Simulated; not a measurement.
# Which method gave which barrier?

Saddle point of CH8OSSi, closed shell (CH₆OSSi ([CH3][O][SiH2][SH]) + H₂ → CH₆OSi ([CH3][O][SiH3]) + H₂S; bonds formed: Si1–H8, S2–H7; bonds broken: Si1–S2, H7–H8), PBE0-D4/def2-TZVP structure:

Si1  (0.041, -0.725, -0.403)
S2  (0.283, -2.668, 1.108)
O3  (-0.459, 0.756, -0.946)
C4  (0.108, 1.970, -0.522)
H5  (1.518, -0.725, -0.474)
H6  (-0.861, -1.529, -1.246)
H7  (-0.094, -0.972, 1.383)
H8  (-0.271, -0.070, 1.167)
H9  (-1.028, -2.957, 1.168)
H10  (1.177, 2.023, -0.763)
H11  (-0.406, 2.787, -1.031)
H12  (-0.008, 2.111, 0.560)
(Å)

Basis: def2-TZVPP, with def2-QZVPP for the basis limit; cores frozen in the correlated methods. B3LYP uses VWN-RPA correlation. Extrapolation: Hartree–Fock as exp(−7.88 √X), correlation as X^−2.97. Four methods, as single points on the PBE0-D4 structures, gave these electronic barriers from the start structure: 36.23, 52.53, 55.05, 69.22 kcal/mol.

(1) The methods were, in alphabetical order, B3LYP-D4, CCSD(T), HF, SPW92. Which gave which? (A judgement: the text doesn't fix the answer.)

T1 diagnostic: at most 0.013.

## Answers

(1) Computed: SPW92 36.23; B3LYP-D4 52.53; CCSD(T) 55.05; HF 69.22 kcal/mol. For comparison, CCSD(T) at an estimated basis limit (MP2 extrapolated from triple and quadruple zeta, plus CCSD(T) − MP2 in triple zeta) gives 54.35 kcal/mol.

Labels in which every atom is bracketed show which atoms are joined, not bond orders.

For scale, one of the runs: CCSD(T)/def2-TZVPP, 258 basis functions, launched by `dft run in.yaml --threads 4 --pin off --events-out ev --progress --plain --max-ram 9574MiB`. Hardware: 4 CPU threads of an Arm Neoverse V1, shared host. Wall time 2.8 min; peak host memory 5.7 GiB.
